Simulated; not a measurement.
The numbers below are computed, except where a source is named.
Species: He I. Configuration: 1s1 2s1 (not the ground configuration). Level of theory: non-relativistic Kohn-Sham, B86b exchange with PBE correlation, spin-polarised, spherical densities, point nucleus; open shells are filled with parallel spins first (a radial shooting solver on a logarithmic mesh with Libxc functionals).

Radial electron density D(r) = 4 pi r^2 rho(r):

| r (bohr) | D(r) (e/bohr) |
|---|---|
| 0.02785 | 0.02349 |
| 0.03401 | 0.03417 |
| 0.04155 | 0.04944 |
| 0.05074 | 0.07103 |
| 0.06248 | 0.1026 |
| 0.07631 | 0.1447 |
| 0.0932 | 0.2015 |
| 0.1138 | 0.2763 |
| 0.1402 | 0.3761 |
| 0.1712 | 0.4941 |
| 0.2091 | 0.6312 |
| 0.2554 | 0.7790 |
| 0.3119 | 0.9221 |
| 0.3841 | 1.041 |
| 0.4691 | 1.097 |
| 0.5729 | 1.071 |
| 0.6998 | 0.9540 |
| 0.8616 | 0.7516 |
| 1.052 | 0.5246 |
| 1.285 | 0.3239 |
| 1.57 | 0.1952 |
| 1.933 | 0.1521 |
| 2.361 | 0.1817 |
| 2.884 | 0.2358 |
| 3.522 | 0.2636 |
| 4.336 | 0.2302 |
| 5.296 | 0.1532 |
| 6.469 | 0.07707 |
| 7.901 | 0.02873 |
| 9.728 | 0.007063 |
| 11.88 | 0.001178 |
| 14.51 | 0.0001178 |

D(r) has 2 maxima, at r = 0.488, 3.52 bohr, and minima at 1.93 bohr, inside which lie 1.03 electrons.

The calculation behind this took 0.05 s of wall time on one thread of Arm Neoverse V2. The host was shared, so the time is rough.
